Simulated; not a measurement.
Reactions of `CCCC=O`.

Gas-phase electronic energies from the program, PBE0-D4/def2-TZVP geometries. CCSD(T)/CBS is the MP2 limit (def2-TZVPP, def2-QZVPP) plus CCSD(T) − MP2 in def2-TZVPP, frozen cores. This one scheme is used for every species, atoms too. Functionals use def2-TZVPP. Open shells (•) are unrestricted, without spin–orbit coupling. Spin–orbit coupling would lower the free atoms: a little for C, O. Bonds to Ge, Se are less sure, by a few kJ/mol each and by 10 to 20 or more in all where they break to atoms, as the def2 sets lack core-valence functions. Scalar relativity is left out up to krypton. One conformer a species, not always the lowest.

| reaction | B2PLYP (kJ/mol) |
| --- | --- |
| `CCCC=O` + ethane → `CCCCC=O` + CH₄ | -3 |
| `CCCC=O` → `C=CCCO` | 63 |
| `CCCC=O` + NH₃ → `NCCC=O` + CH₄ | 28 |
| `CCCC=O` → 4 C• + 8 H• + O• | 5253 |
| `CCCC=O` + `CC(N)O` → `CC(O)NC=O` + propane | -55 |
| `CCCC=O` + `Cl[SiH2][NH][GeH3]` → `CC[N]([GeH3])[SiH2]Cl` + acetaldehyde | 33 |
| `CCCC=O` + CH₃OH → `COCC=O` + ethane | 36 |
| `CCCC=O` + HCl → `O=CCCl` + ethane | 29 |
| `CCCC=O` + `Cl[SiH2][SeH]` → `C[Se][SiH2]Cl` + `CCC=O` | -1 |
| `CCCC=O` + silanol → `CCCO[SiH3]` + `C=O` | 75 |

(1) Give the CCSD(T)/CBS values in the same order. (An estimate is asked.)

Largest T1 diagnostic: 0.015, for `C=O`.

## Answers

(1) The program gave: -7, 54, 33, 5294, -45, 30, 44, 36, 1, 78 kJ/mol.

Wall-clock times of runs on species here: PBE0-D4/def2-TZVP vibrational analysis (18 runs), 1.5 s to 2.3 min each. They ran on 2 to 4 threads of various AMD EPYC and Arm Neoverse processors (where recorded), plus one NVIDIA H100 GPU for one of the runs. Some shared hosts and GPUs; development build.
